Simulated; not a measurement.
The numbers below are computed, except where a source is named.
All-electron atom: Fm3+ in [Rn] 5f11 (the NIST ground configuration).

Level of theory: scalar-relativistic Kohn-Sham, Slater X-alpha with alpha = 0.733, spin-polarised, spherical densities, finite nucleus; open shells are filled with parallel spins first (spin-orbit coupling, left out, can overturn this in heavy ions); Fermi nuclear charge, rms radius 5.89 fm (estimated from 0.836 A^(1/3) + 0.57 fm) (a radial shooting solver on a logarithmic mesh with Libxc functionals).

Energy parts (eV):
part                   energy
total              -944677.66
kinetic            1154039.59
electron-nucleus  -2428028.23
Hartree             344960.60
exchange            -15649.62

Orbitals (lengths in bohr, moments of r in powers of bohr; r(max) is where P^2 peaks):
| orbital | occ. | eigenvalue (eV) | r(max) |
|---|---|---|---|
| 1s up | 1 | -142606.3 | 0.006923 |
| 1s down | 1 | -142606.3 | 0.006923 |
| 2s up | 1 | -27600.70 | 0.04226 |
| 2s down | 1 | -27600.67 | 0.04226 |
| 2p up | 3 | -22208.42 | 0.03706 |
| 2p down | 3 | -22208.39 | 0.03706 |
| 3s up | 1 | -7176.836 | 0.1203 |
| 3s down | 1 | -7176.339 | 0.1203 |
| 3p up | 3 | -5707.592 | 0.1252 |
| 3p down | 3 | -5707.069 | 0.1252 |
| 3d up | 5 | -4591.095 | 0.1028 |
| 3d down | 5 | -4590.667 | 0.1028 |
| 4s up | 1 | -1936.748 | 0.2668 |
| 4s down | 1 | -1936.380 | 0.2668 |
| 4p up | 3 | -1458.036 | 0.2893 |
| 4p down | 3 | -1457.690 | 0.2893 |
| 4d up | 5 | -1032.666 | 0.2916 |
| 4d down | 5 | -1032.283 | 0.2916 |
| 4f up | 7 | -602.2540 | 0.2490 |
| 4f down | 7 | -601.7250 | 0.2490 |
| 5s up | 1 | -469.3515 | 0.5421 |
| 5s down | 1 | -467.7393 | 0.5418 |
| 5p up | 3 | -315.2331 | 0.6073 |
| 5p down | 3 | -313.2533 | 0.6067 |
| 5d up | 5 | -169.2160 | 0.6767 |
| 5d down | 5 | -166.9818 | 0.6758 |
| 5f up | 7 | -36.1744 | 0.8168 |
| 5f down | 4 | -34.0291 | 0.8165 |
| 6s up | 1 | -90.4385 | 1.131 |
| 6s down | 1 | -88.5128 | 1.133 |
| 6p up | 3 | -53.7615 | 1.369 |
| 6p down | 3 | -52.3823 | 1.376 |

The highest occupied level is 5f down at -34.029 eV. Summed over all electrons, <r^2> = 47.67 bohr^2, which gives a Langevin (diamagnetic) susceptibility term of -37.8 x 10^-6 cm^3/mol.

Timing: the calculation behind this took 0.43 s of wall time on one thread (processor not recorded).
